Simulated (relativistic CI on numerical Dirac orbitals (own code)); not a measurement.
# Electric-dipole transitions in Mc LXXIV

Calculated at this level of theory: Dirac-Coulomb-Breit CI, separate exchange-only KLI orbitals for each configuration, model QED (radiative potential, 1s self-energy scaled to tabulated hydrogen-like ionisation energies up to Z = 110 and extrapolated), unscaled Slater integrals (own radial code, finite nucleus).

Configuration list (outside the closed core [Ar] 3d10): 4s2 4p6 4d6, 4s2 4p6 4d5 4f, 4s2 4p5 4d7, 4s2 4p4 4d8, 4s 4p6 4d7, 4s 4p6 4d6 4f, 4s2 4p6 4d5 5s, 4p6 4d8, 4s2 4p6 4d5 5p, 4s2 4p6 4d4 5s2, 4s2 4p6 4d5 5d, 4s2 4p4 4d7 5s, 4s2 4p6 4d5 6s, 4s 4p6 4d6 5s, 4s 4p6 4d5 5s2, 4p6 4d7 5s. Levels of other configurations are missing.

```tsv
λ vac (Å)	Lower	Upper	A (s⁻¹)	gf	Branching (%)
19.438	4s2 4p6 4d6 3P_2 [2]	4s2 4p6 4d5 4f 1P°_1 [137]	5.46e+12	9.27e-01	43.3
19.686	4s2 4p6 4d6 3F_4 [1]	4s2 4p6 4d5 4f 3D°_3 [123]	1.22e+13	4.95e+00	74.7
19.816	4s2 4p6 4d6 3P_0 [3]	4s2 4p6 4d5 4f 3D°_1 [141]	6.66e+12	1.18e+00	82.9
19.852	4s2 4p6 4d6 3P_2 [2]	4s2 4p6 4d5 4f 3P°_1 [125]	1.04e+13	1.84e+00	85.4
19.856	4s2 4p6 4d6 3F_4 [1]	4s2 4p6 4d5 4f 3F°_4 [114]	3.27e+12	1.74e+00	87.6
19.865	4s2 4p6 4d6 3F_4 [1]	4s2 4p6 4d5 4f 3F°_4 [113]	1.41e+13	7.53e+00	99.2
19.869	4s2 4p6 4d6 3P_2 [2]	4s2 4p6 4d5 4f 3D°_3 [123]	4.06e+12	1.68e+00	24.9
19.906	4s2 4p6 4d6 3P_0 [3]	4s2 4p6 4d5 4f 1P°_1 [137]	6.66e+12	1.19e+00	52.8
19.959	4s2 4p6 4d6 3F_4 [1]	4s2 4p6 4d5 4f 3D°_3 [109]	1.76e+12	7.36e-01	26.7
19.963	4s2 4p6 4d6 3P_2 [2]	4s2 4p6 4d5 4f 3D°_3 [119]	1.93e+12	8.09e-01	66.9
19.986	4s2 4p6 4d6 3F_4 [1]	4s2 4p6 4d5 4f 3F°_3 [107]	2.46e+12	1.03e+00	40.6
20.027	4s2 4p6 4d6 3P_2 [2]	4s2 4p6 4d5 4f 3P°_2 [116]	1.34e+13	4.03e+00	99.8
20.148	4s2 4p6 4d6 3P_2 [2]	4s2 4p6 4d5 4f 3D°_3 [109]	4.75e+12	2.02e+00	72.0
20.175	4s2 4p6 4d6 3P_2 [2]	4s2 4p6 4d5 4f 3F°_3 [107]	3.57e+12	1.52e+00	59.0
20.247	4s2 4p6 4d6 3F_4 [1]	4s2 4p6 4d5 4f 3G°_5 [100]	1.13e+13	7.64e+00	99.9
20.428	4s2 4p6 4d6 3F_4 [1]	4s2 4p6 4d5 4f 5F°_5 [97]	9.99e+11	6.88e-01	98.9
26.275	4s2 4p6 4d6 5D_4 [5]	4s2 4p6 4d5 4f 3G°_5 [139]	1.74e+12	1.98e+00	84.2
26.423	4s2 4p6 4d6 3G_5 [7]	4s2 4p6 4d5 4f 3H°_6 [143]	1.71e+12	2.32e+00	90.1
26.670	4s2 4p6 4d6 3H_6 [8]	4s2 4p6 4d5 4f 3I°_7 [138]	1.74e+12	2.78e+00	100.0
26.961	4s2 4p6 4d6 3F_4 [1]	4s2 4p6 4d5 4f 3G°_5 [39]	1.08e+12	1.30e+00	99.9
```

Terms are leading LS components. Brackets give the number of a level in order of energy, since labels repeat. The list gives strong lines, with weight on those to low levels, without lines whose two gauges differ by over a factor of 2.5, among the lowest 200 of 2898 levels, so that lines to higher ones, which can be the strongest, are missing. Levels whose partners in the same complex of configurations lie outside the list can be far off, and so can their lines. Rates are taken at the computed energies, electric ones in the length gauge.

At this charge energies of transitions that change n are usually good to better than 1 %, and those within a shell (Δn = 0) to a few per cent.

LS names give the leading component of a level, which can be under half, so a name can repeat, a term be missing and a line seem to break the LS rules.

The calculation behind this took 2.1 s on one thread (processor not recorded).
